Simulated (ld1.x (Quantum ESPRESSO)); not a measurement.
# Ni: ultrasoft pseudisation with LDA (PZ), fully relativistic reference atom.

ld1.x (Quantum ESPRESSO) 7.5 input, shortened:

```
&input
   title='Ni', zed=28., rel=2, dft='PZ', iswitch=3,
   config='[Ar] 3d8 4s1 4p0', rel_dist='average'
 /
 &inputp
   pseudotype=3, tm=.true., lloc=-1, rcloc=0.90,
   nlcc=.true., rcore=0.55,
   which_augfun='PSQ', rmatch_augfun=0.65
 /
6
4S  1  0   1.00   0.00  1.55  2.15  0.0
4S  1  0   0.00  -0.50  1.55  2.15  0.0
4P  2  1   0.00   0.00  2.45  2.70  0.0
4P  2  1   0.00   1.10  2.45  2.70  0.0
3D  3  2   8.00   0.00  0.70  0.75  0.0
3D  3  2   0.00   0.05  0.70  0.75  0.0
 &test
   configts(1)='3d8 4s1 4p0'
 /
```

Open shells are filled in proportion to 2j + 1 (rel_dist='average').

All-electron outer shells of the reference configuration (LDA (PZ), scalar-relativistic, ld1.x):

```csv
shell,level (eV),outermost node (bohr),outermost maximum (bohr)
3p,-80.46,0.27,0.65
3d,-18.26,–,0.63
4s,-13.51,0.92,2.10
4p,-7.80,1.00,2.63
```

Calculated quality:

```
Cutoffs needed                            : 200 Ry and over 300 Ry (the cutoffs (Ry, on a coarse ladder) from which the occupation-weighted sum of valence levels, in a spherical-Bessel basis at the reference potential, stays within 10 and 1 mRy of its value at 400 Ry)
Ghost test                                : ghost states, extra bound levels that the all-electron valence spectrum of the same l lacks: s at -729.1 eV, p3/2 at -40.5 eV, p1/2 at -37.4 eV; a true bound ghost makes a file unfit for plane-wave use (spherical-Bessel basis up to 400 Ry, 20 bohr box)
Largest excitation error                  : -217 meV (all-electron minus pseudo) for 3d7 4s0 4p0, out of 7 test configurations
Lowest eigenvalue of the overlap operator : 0.10 (s channel)
Density cutoff estimated by the generator : 920 Ry
```

Generation and tests took about 2.1 s on one core of a shared server CPU.
